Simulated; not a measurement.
A set of 12 reactions (bond dissociation), with CCSD(T)/CBS values in kJ/mol:

| reaction | ΔE |
| --- | --- |
| `C[SiH](F)[SiH](F)F` → `C[SiH]F`• + `F[SiH]F`• | 345.0 |
| `FB(F)N([SiH3])[SiH3]` → `F[B]F`• + `[SiH3][N][SiH3]`• | 597.0 |
| `CN[SiH](Cl)Cl` → `[CH3]`• + `[NH][SiH](Cl)Cl`• | 414.1 |
| `CN[SiH](Cl)Cl` → Cl• + `CN[SiH]Cl`• | 484.5 |
| `O[CH2][InH][Br]` → `[CH2]O`• + `[Br][InH]`• | 244.3 |
| `C[SiH2][SiH](O)O` → `[CH3]`• + `O[SiH](O)[SiH2]`• | 373.6 |
| `FC(F)C(F)F` → 2 `F[CH]F`• | 414.4 |
| `[SiH3]N([SiH3])[SiH2]Cl` → H• + `[SiH2]N([SiH3])[SiH2]Cl`• | 407.1 |
| `C[S][In]([CH3])[F]` → F• + `C[S][In][CH3]`• | 501.6 |
| `[NH2][Ga]([OH])[Br]` → Br• + `[NH2][Ga][OH]`• | 422.5 |
| `C[SiH](F)[SiH](F)F` → `[CH3]`• + `F[SiH][SiH](F)F`• | 397.2 |
| `[F][Al]([Cl])[O][SiH3]` → `[O][Al]([F])[Cl]`• + `[SiH3]`• | 583.3 |

Computed with an electronic-structure code on PBE0-D4/def2-TZVP structures; ΔE is electronic, products minus reactants. CCSD(T)/CBS adds triple-zeta CCSD(T) − MP2 to the extrapolated MP2 energy (def2 sets, frozen cores). This one scheme is used for every species, atoms too. DFT in def2-TZVPP. No spin–orbit coupling; open shells (•) take unrestricted orbitals. Spin–orbit coupling would lower the free atoms: a little for Cl, F; clearly for Br. def2 core potentials past Kr. For Br, Ga, In outer-core shells are correlated without core-valence functions, so the limit isn't a true one: a few kJ/mol of doubt a bond, and 10 to 20 or more in all where bonds break to atoms. Scalar relativity is left out up to krypton. Each species was taken in one conformer, which may not be the lowest.

(1) Give the mean, mean absolute and largest difference (level minus CCSD(T)/CBS, kJ/mol) for: PBE0-D4, ωB97X-V, ωB97M-V, r2SCAN, PBE0, HF/def2-TZVPP, SCS-MP2/def2-TZVPP, CCSD(T)/def2-TZVPP, HF/def2-QZVPP, MP2/def2-QZVPP, SCS-MP2/def2-QZVPP, HF/CBS(def2), MP2/CBS(def2), CCSD/CBS(def2). (Best estimate.)

The largest T1 diagnostic in the set is 0.018, for `[SiH3][N][SiH3]`• (customary mark 0.045).

CCSD(T)/CBS is a level of theory with its own doubt, and the functionals carry their triple-zeta basis error, so these figures describe this set and don't rank the functionals.

Answers

(1) Computed: 
```csv
level,mean,mean absolute,largest
PBE0-D4,-21.2,21.2,-33.1
ωB97X-V,-4.7,6.4,-13.3
ωB97M-V,-4.4,6.1,-24.0
r2SCAN,-32.8,32.8,-45.8
PBE0,-26.7,26.7,-38.7
HF/def2-TZVPP,-123.5,123.5,-175.8
SCS-MP2/def2-TZVPP,-1.4,5.1,-13.5
CCSD(T)/def2-TZVPP,-13.2,13.2,-25.0
HF/def2-QZVPP,-123.8,123.8,-172.7
MP2/def2-QZVPP,11.7,15.3,28.8
SCS-MP2/def2-QZVPP,6.8,7.9,17.8
HF/CBS(def2),-123.9,123.9,-172.3
MP2/CBS(def2),17.4,19.6,35.4
CCSD/CBS(def2),-7.8,7.9,-11.8
```

Wall times of runs on species here (3 to 13 atoms): PBE0-D4/def2-TZVPP single point (27 runs), 0.35 to 11 s each on 2 to 4 threads, plus one NVIDIA H100 GPU for one of the runs; wB97M-V/def2-TZVPP single point (27 runs), 1.4 to 40 s each on 2 to 4 threads, plus one NVIDIA H100 GPU for one of the runs; MP2/def2-QZVPP single point (23 runs), 3.6 to 42 s each on 2 to 4 threads, plus one NVIDIA H100 GPU for 2 of the runs; CCSD(T)/def2-TZVPP single point (27 runs), 1.1 s to 6.3 min each on 2 to 4 threads, plus one NVIDIA H100 GPU for 2 of the runs. They ran on various AMD EPYC, Arm Neoverse and Intel Xeon processors (where recorded). Some hosts and some GPUs were shared, and the program was a development build.
